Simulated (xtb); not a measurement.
xtb input (GFN1-xTB):

```bash
xtb mol.xyz --gfn 1 --sp --chrg 0 --uhf 1
```
mol.xyz:
```
2

Se    -0.00000000    -0.00000000    -0.04214025
H      0.00000000     0.00000000     1.43276842
```

Output:

```
-----------------------------------------------------------
     |                   =====================                   |
     |                           x T B                           |
     |                   =====================                   |
     |                         S. Grimme                         |
     |          Mulliken Center for Theoretical Chemistry        |
     |                    University of Bonn                     |
      -----------------------------------------------------------

   xtb is free software: you can redistribute it and/or modify it under
   the terms of the GNU Lesser General Public License as published by
   the Free Software Foundation, either version 3 of the License, or
   (at your option) any later version.

   xtb is distributed in the hope that it will be useful,
   but WITHOUT ANY WARRANTY; without even the implied warranty of
   MERCHANTABILITY or FITNESS FOR A PARTICULAR PURPOSE.  See the
   GNU Lesser General Public License for more details.

   Cite this work as:
   * C. Bannwarth, E. Caldeweyher, S. Ehlert, A. Hansen, P. Pracht,
     J. Seibert, S. Spicher, S. Grimme, WIREs Comput. Mol. Sci., 2020, 11,
     e01493. DOI: 10.1002/wcms.1493

   for GFN2-xTB:
   * C. Bannwarth, S. Ehlert and S. Grimme., J. Chem. Theory Comput., 2019,
     15, 1652-1671. DOI: 10.1021/acs.jctc.8b01176
   for GFN1-xTB:
   * S. Grimme, C. Bannwarth, P. Shushkov, J. Chem. Theory Comput., 2017,
     13, 1989-2009. DOI: 10.1021/acs.jctc.7b00118
   for GFN0-xTB:
   * P. Pracht, E. Caldeweyher, S. Ehlert, S. Grimme, ChemRxiv, 2019, preprint.
     DOI: 10.26434/chemrxiv.8326202.v1
   for GFN-FF:
   * S. Spicher and S. Grimme, Angew. Chem. Int. Ed., 2020, 59, 15665-15673.
     DOI: 10.1002/anie.202004239

   for ALPB and GBSA implicit solvation:
   * S. Ehlert, M. Stahn, S. Spicher, S. Grimme, J. Chem. Theory Comput.,
     2021, 17, 4250-4261. DOI: 10.1021/acs.jctc.1c00471

   for ddCOSMO and CPCM-X implicit solvation:
   * M. Stahn, S. Ehlert, S. Grimme, J. Phys. Chem. A,
     2023, XX, XXXX-XXXX. DOI: 10.1021/acs.jpca.3c04382

   for DFT-D4:
   * E. Caldeweyher, C. Bannwarth and S. Grimme, J. Chem. Phys., 2017,
     147, 034112. DOI: 10.1063/1.4993215
   * E. Caldeweyher, S. Ehlert, A. Hansen, H. Neugebauer, S. Spicher,
     C. Bannwarth and S. Grimme, J. Chem. Phys., 2019, 150, 154122.
     DOI: 10.1063/1.5090222
   * E. Caldeweyher, J.-M. Mewes, S. Ehlert and S. Grimme, Phys. Chem. Chem. Phys.
     2020, 22, 8499-8512. DOI: 10.1039/D0CP00502A

   for sTDA-xTB:
   * S. Grimme and C. Bannwarth, J. Chem. Phys., 2016, 145, 054103.
     DOI: 10.1063/1.4959605

   in the mass-spec context:
   * V. Asgeirsson, C. Bauer and S. Grimme, Chem. Sci., 2017, 8, 4879.
     DOI: 10.1039/c7sc00601b
   * J. Koopman and S. Grimme, ACS Omega 2019, 4, 12, 15120-15133.
     DOI: 10.1021/acsomega.9b02011

   for metadynamics refer to:
   * S. Grimme, J. Chem. Theory Comput., 2019, 155, 2847-2862
     DOI: 10.1021/acs.jctc.9b00143

   for SPH calculations refer to:
   * S. Spicher and S. Grimme, J. Chem. Theory Comput., 2021, 17, 1701-1714
     DOI: 10.1021/acs.jctc.0c01306

   for ONIOM refer to:
   * C. Plett, A. Katbashev, S. Ehlert, S. Grimme, M. Bursch,
     Phys. Chem. Chem. Phys., 2023, 25, 17860-17868. DOI: 10.1039/D3CP02178E

   for DIPRO refer to:
   * J. Kohn, N. Gildemeister, S. Grimme, D. Fazzi, A. Hansen,
     J. Chem. Phys., 2023, just accepted.

   for PTB refer to:
   * S. Grimme, M. Mueller, A. Hansen, J. Chem. Phys., 2023, 158, 124111.
     DOI: 10.1063/5.0137838

   with help from (in alphabetical order)
   P. Atkinson, C. Bannwarth, F. Bohle, G. Brandenburg, E. Caldeweyher
   M. Checinski, S. Dohm, S. Ehlert, S. Ehrlich, I. Gerasimov, C. Hölzer
   A. Katbashev, J. Kohn, J. Koopman, C. Lavigne, S. Lehtola, F. März, M. Müller,
   F. Musil, H. Neugebauer, J. Pisarek, C. Plett, P. Pracht, F. Pultar,
   J. Seibert, P. Shushkov, S. Spicher, M. Stahn, M. Steiner, T. Strunk,
   J. Stückrath, T. Rose, and J. Unsleber

   ID    Z sym.   atoms
    1   34 Se     1
    2    1 H      2

           -------------------------------------------------
          |                Calculation Setup                |
           -------------------------------------------------

           -------------------------------------------------
          |                 G F N 1 - x T B                 |
           -------------------------------------------------

        Reference                      10.1021/acs.jctc.7b00118
      * Hamiltonian:
        H0-scaling (s, p, d)           1.850000    2.250000    2.000000
        zeta-weighting                 0.000000
      * Dispersion:
        s8                             2.400000
        a1                             0.630000
        a2                             5.000000
        s9                             0.000000
      * Repulsion:
        kExp                           1.500000
        rExp                           1.000000
      * Coulomb:
        alpha                          2.000000
        third order                    atomic
        anisotropic                    false
      * Halogen bond correction:
        rad-scale                      1.300000
        damping                        0.440000

          ...................................................
          :                      SETUP                      :
          :.................................................:
          :  # basis functions                  12          :
          :  # atomic orbitals                  11          :
          :  # shells                            5          :
          :  # electrons                         7          :
          :  # halogen bonds                     0          :
          :  max. iterations                   250          :
          :  Hamiltonian                  GFN1-xTB          :
          :  restarted?                      false          :
          :  GBSA solvation                  false          :
          :  PC potential                    false          :
          :  electronic temp.          300.0000000     K    :
          :  accuracy                    1.0000000          :
          :  -> integral cutoff          0.2500000E+02      :
          :  -> integral neglect         0.1000000E-07      :
          :  -> SCF convergence          0.1000000E-05 Eh   :
          :  -> wf. convergence          0.2000000E-04 e    :
          :  Broyden damping             0.4000000          :
          :  net charge                          0          :
          :  unpaired electrons                  1          :
          ...................................................

 iter      E             dE          RMSdq      gap      omega  full diag
   1     -3.8217375 -0.382174E+01  0.159E+00    6.01       0.0  T
   2     -3.8259074 -0.416991E-02  0.404E-01    6.27       1.0  T
   3     -3.8260614 -0.153977E-03  0.271E-01    6.31       1.0  T
   4     -3.8260632 -0.181710E-05  0.861E-03    6.31       8.2  T
   5     -3.8260633 -0.730521E-07  0.678E-05    6.32    1042.7  T
   6     -3.8260633 -0.314326E-11  0.671E-06    6.32   10543.6  T

   *** convergence criteria satisfied after 6 iterations ***

         #    Occupation            Energy/Eh            Energy/eV
      -------------------------------------------------------------
         1        2.0000           -0.8500753             -23.1317
         2        2.0000           -0.4888172             -13.3014
         3        1.5000           -0.3780027             -10.2860
         4        1.5000           -0.3780027             -10.2860 (HOMO)
         5                         -0.1459279              -3.9709 (LUMO)
         6                         -0.0739340              -2.0118
         7                         -0.0267786              -0.7287
         8                         -0.0267786              -0.7287
         9                         -0.0267786              -0.7287
       ...                                ...                  ...
        11                          0.4739104              12.8958
      -------------------------------------------------------------
                  HL-Gap            0.2320748 Eh            6.3151 eV
             Fermi-level           -0.3199840 Eh           -8.7072 eV

 SCC (total)                   0 d,  0 h,  0 min,  0.002 sec
 SCC setup                      ...        0 min,  0.000 sec (  5.363%)
 Dispersion                     ...        0 min,  0.000 sec (  3.001%)
 classical contributions        ...        0 min,  0.000 sec (  1.566%)
 integral evaluation            ...        0 min,  0.000 sec ( 12.729%)
 iterations                     ...        0 min,  0.001 sec ( 59.820%)
 molecular gradient             ...        0 min,  0.000 sec (  8.156%)
 printout                       ...        0 min,  0.000 sec (  8.688%)

         :::::::::::::::::::::::::::::::::::::::::::::::::::::
         ::                     SUMMARY                     ::
         :::::::::::::::::::::::::::::::::::::::::::::::::::::
         :: total energy              -3.820906697657 Eh    ::
         :: gradient norm              0.013746171300 Eh/a0 ::
         :: HOMO-LUMO gap              6.315076362569 eV    ::
         ::.................................................::
         :: SCC energy                -3.826063270367 Eh    ::
         :: -> electrostatic           0.000160758990 Eh    ::
         :: repulsion energy           0.005300665189 Eh    ::
         :: dispersion energy         -0.000144092478 Eh    ::
         :: halogen bond corr.         0.000000000000 Eh    ::
         :: add. restraining           0.000000000000 Eh    ::
         :: total charge              -0.000000000000 e     ::
         :::::::::::::::::::::::::::::::::::::::::::::::::::::

           -------------------------------------------------
          |                Property Printout                |
           -------------------------------------------------

    * Orbital Energies and Occupations

         #    Occupation            Energy/Eh            Energy/eV
      -------------------------------------------------------------
         1        2.0000           -0.8500753             -23.1317
         2        2.0000           -0.4888172             -13.3014
         3        1.5000           -0.3780027             -10.2860
         4        1.5000           -0.3780027             -10.2860 (HOMO)
         5                         -0.1459279              -3.9709 (LUMO)
         6                         -0.0739340              -2.0118
         7                         -0.0267786              -0.7287
         8                         -0.0267786              -0.7287
         9                         -0.0267786              -0.7287
        10                         -0.0267786              -0.7287
        11                          0.4739104              12.8958
      -------------------------------------------------------------
                  HL-Gap            0.2320748 Eh            6.3151 eV
             Fermi-level           -0.3199840 Eh           -8.7072 eV

  Mulliken/CM5 charges         n(s)   n(p)   n(d)
     1Se   -0.03518 -0.08359   1.962  4.084 -0.010
     2H     0.03518  0.08359   0.965  0.000  0.000

Wiberg/Mayer (AO) data.
largest (>0.10) Wiberg bond orders for each atom

 ---------------------------------------------------------------------------
     #   Z sym  total        # sym  WBO       # sym  WBO       # sym  WBO
 ---------------------------------------------------------------------------
     1  34 Se   1.005 --     2 H    1.005
     2   1 H    1.005 --     1 Se   1.005
 ---------------------------------------------------------------------------

Topologies differ in total number of bonds
Writing topology from bond orders to xtbtopo.mol

 dipole moment from electron density (au)
Note: The following floating-point exceptions are signalling: IEEE_DENORMAL
normal termination of xtb
     X       Y       Z
  -0.0000   0.0000   0.0947  total (Debye):    0.241

           -------------------------------------------------
          | TOTAL ENERGY               -3.820906697657 Eh   |
          | GRADIENT NORM               0.013746171300 Eh/α |
          | HOMO-LUMO GAP               6.315076362569 eV   |
           -------------------------------------------------

------------------------------------------------------------------------
------------------------------------------------------------------------
 total:
 SCF:
```
